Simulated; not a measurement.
The structure below was handed to an optimiser as a first guess. [BClH]+ (intended: bonds B1–Cl2, B1–H3), positions of B1 and Cl2 exchanged.

```xyz
3

B      1.3951     0.0448     0.0117
Cl    -0.1174    -0.0032    -0.0009
H     -1.2777    -0.0416    -0.0108
```
Charge +1, spin multiplicity 1.

### Question
Where does a relaxation with frozen-core CCSD(T)/def2-TZVP, restricted take it?

### Answer
After 12 energy evaluations the energy has fallen by 82.1 kcal/mol and it keeps the bonding that the shown geometry already has, which is not the intended one. The end point (Cs): minimum.

Final geometry:
Bonds (Å): B1–Cl2 2.165, Cl2–H3 1.301; angles (°): B1–Cl2–H3 96.1.

Another start of this set ends 74.3 kcal/mol lower at this level (the intended structure, bonds B1–Cl2, B1–H3; C∞v). The log notes that the restricted HF determinant, a minimum among restricted ones, is lowered by spin polarisation, as is common in HF with low-lying triplets, stretched bonds or diradicals. Bonds are judged by distance (1.2 times the sum of covalent radii, 1.32 for bridging hydrogen, 1.5 where pieces are held stiffly; atoms across a flat four-ring of two O, N, S or halogen bridges, and doubly bridged s-block atoms, are not joined).
